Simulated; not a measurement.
The numbers below are computed, except where a source is named.
Neutral fluorine, configuration [He] 2s2 2p3 3p2 (not the ground configuration). Code: a radial shooting solver on a logarithmic mesh with Libxc functionals. Model: non-relativistic Kohn-Sham, BLYP, spin-polarised, spherical densities, point nucleus; open shells are filled with parallel spins first.

Normalised radial functions P(r) = r R(r), r in bohr:

r,2s down,2p down,3s up
0.01337,0.1526,0.0041,0.0442
0.0152,0.1705,0.0052,0.0494
0.01713,0.1888,0.0066,0.0547
0.01947,0.2100,0.0084,0.0608
0.02213,0.2328,0.0107,0.0674
0.02496,0.2556,0.0135,0.0740
0.02836,0.2813,0.0171,0.0814
0.03198,0.3064,0.0215,0.0887
0.03635,0.3339,0.0272,0.0966
0.04131,0.3617,0.0344,0.1047
0.04658,0.3873,0.0427,0.1120
0.05294,0.4133,0.0537,0.1195
0.05968,0.4353,0.0663,0.1258
0.06784,0.4550,0.0827,0.1314
0.0771,0.4691,0.1027,0.1353
0.08693,0.4755,0.1253,0.1369
0.0988,0.4728,0.1541,0.1359
0.1114,0.4595,0.1860,0.1317
0.1266,0.4313,0.2258,0.1231
0.1439,0.3864,0.2722,0.1095
0.1622,0.3274,0.3218,0.0917
0.1844,0.2450,0.3813,0.0670
0.2079,0.1490,0.4429,0.0384
0.2363,0.0273,0.5141,0.0022
0.2686,-0.1122,0.5895,-0.0390
0.3028,-0.2555,0.6621,-0.0809
0.3442,-0.4161,0.7389,-0.1272
0.3911,-0.5771,0.8116,-0.1721
0.441,-0.7202,0.8724,-0.2100
0.5012,-0.8556,0.9259,-0.2419
0.5651,-0.9577,0.9618,-0.2600
0.6423,-1.0313,0.9803,-0.2629
0.73,-1.0620,0.9754,-0.2453
0.8231,-1.0493,0.9480,-0.2086
0.9355,-0.9934,0.8950,-0.1474
1.055,-0.9064,0.8253,-0.0710
1.199,-0.7862,0.7335,0.0270
1.363,-0.6497,0.6296,0.1361
1.536,-0.5184,0.5273,0.2416
1.746,-0.3862,0.4193,0.3493
1.969,-0.2772,0.3243,0.4383
2.237,-0.1818,0.2338,0.5138
2.543,-0.1099,0.1579,0.5643
2.867,-0.0631,0.1023,0.5849
3.259,-0.0318,0.0598,0.5740
3.674,-0.0151,0.0334,0.5338
4.176,-0.0061,0.0164,0.4649
4.746,-0.0021,0.0072,0.3791
5.351,-0.0007,0.0030,0.2939
6.082,-0.0002,0.0010,0.2085
6.857,0.0000,0.0003,0.1405
7.794,0.0000,0.0001,0.0849
8.858,0.0000,0.0000,0.0467
9.987,0.0000,0.0000,0.0243
11.35,0.0000,0.0000,0.0109
12.8,0.0000,0.0000,0.0046
14.55,0.0000,0.0000,0.0016

2s down: eigenvalue -48.411 eV, 1 radial node at r = 0.243 bohr, <r> = 0.947 bohr, 90 % of the charge inside 1.50 bohr. 2p down (empty): eigenvalue -29.594 eV, 0 radial nodes, <r> = 0.946 bohr, 90 % of the charge inside 1.61 bohr. 3s up (empty): eigenvalue -5.356 eV, 2 radial nodes at r = 0.238, 1.16 bohr, <r> = 3.46 bohr, 90 % of the charge inside 5.21 bohr.

Time and hardware: the calculation behind this needed 0.14 s of wall time on one thread (processor not recorded).
